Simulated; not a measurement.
Po II, configuration [Hg] 6p3.

Calculated with a radial shooting solver on a logarithmic mesh with Libxc functionals: Dirac Kohn-Sham, LDA (Slater exchange, Perdew-Wang correlation), spin-unpolarised, spherical densities, finite nucleus; open shells are shared between the two j in proportion to 2j + 1; Fermi nuclear charge, rms radius 5.5628 fm.

Energy parts (hartree):
total: -22228.2597
kinetic: 26074.2253
electron-nucleus: -56406.8994
Hartree: 8499.2860
exchange-correlation: -394.8716

Orbitals (lengths in bohr, moments of r in powers of bohr; <r^-3> diverges for s and p1/2; r(90%) holds 90 % of the orbital's charge):
orbital,occ.,eigenvalue (hartree),r(90%),<1/r>,<r^-3>,small-component weight
1s1/2,2,-3416.653,0.0286,105.0,-,1.03e-01
2s1/2,2,-616.4496,0.102,26.09,-,2.39e-02
2p1/2,2,-593.0640,0.0887,26.07,-,2.40e-02
2p3/2,4,-502.8988,0.101,20.52,25460,2.10e-02
3s1/2,2,-149.8185,0.248,9.560,-,8.07e-03
3p1/2,2,-139.1357,0.240,9.479,-,8.03e-03
3p3/2,4,-118.8829,0.263,8.022,6070,7.14e-03
3d3/2,4,-101.2441,0.237,7.926,1069,7.04e-03
3d5/2,6,-96.96308,0.243,7.607,863.3,6.80e-03
4s1/2,2,-35.04789,0.531,4.073,-,2.82e-03
4p1/2,2,-30.36828,0.538,3.967,-,2.72e-03
4p3/2,4,-25.33420,0.587,3.460,1516,2.38e-03
4d3/2,4,-17.68710,0.607,3.269,244.3,2.17e-03
4d5/2,6,-16.74744,0.623,3.156,192.4,2.09e-03
4f5/2,6,-6.78978,0.673,2.836,43.55,1.73e-03
4f7/2,8,-6.56992,0.682,2.794,41.17,1.70e-03
5s1/2,2,-6.61225,1.15,1.723,-,7.95e-04
5p1/2,2,-4.95605,1.23,1.604,-,7.07e-04
5p3/2,4,-3.94932,1.36,1.417,299.2,5.95e-04
5d3/2,4,-1.61056,1.72,1.146,34.01,4.04e-04
5d5/2,6,-1.48293,1.78,1.103,26.12,3.79e-04
6s1/2,2,-0.92535,2.91,0.6427,-,1.39e-04
6p1/2,1,-0.56283,3.54,0.5335,-,9.59e-05
6p3/2,2,-0.45760,3.99,0.4668,30.14,7.46e-05

The highest occupied level is 6p3/2 at -12.452 eV. Summed over all electrons, <r^2> = 62.42 bohr^2, which gives a Langevin (diamagnetic) susceptibility term of -49.4 x 10^-6 cm^3/mol.

The calculation behind this took 0.19 s on one thread (processor not recorded).
